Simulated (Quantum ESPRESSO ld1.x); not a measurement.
The numbers below are computed, except where a source is named.
Q: These are the eigenvalues of the occupied orbitals of an atom or ion with whole-number occupations (Ry). Level of theory: scalar-relativistic Kohn-Sham, LDA (Slater exchange, Perdew-Zunger correlation), spin-unpolarised, spherical densities, point nucleus (ld1.x of Quantum ESPRESSO 7.5).

orbital  eigenvalue
1s         -8787.72
2s         -1675.16
2p         -1391.23
3s         -447.171
3p         -368.604
3d         -301.841
4s         -136.744
4p         -111.014
4d         -85.6368
4f         -58.9153
5s         -52.1825
5p         -43.6290
5d         -34.5398
6s         -26.5749

Which element is it, and in what charge state? The configuration may be excited.

A: Z = 93, neptunium, charge +19: Np19+ in [Xe] 4f14 5d4 6s2. The list shows which subshells hold electrons but not how many an open one holds; the 1s level, -4393.9 hartree, gives Z - s = 93.7 by -(Z - s)^2/2, which with screening and relativity narrows Z to a few neighbours, and the depths of the outer levels then fix element, charge and occupations together.

Run time: the run behind this took 0.74 s on one thread (processor not recorded).
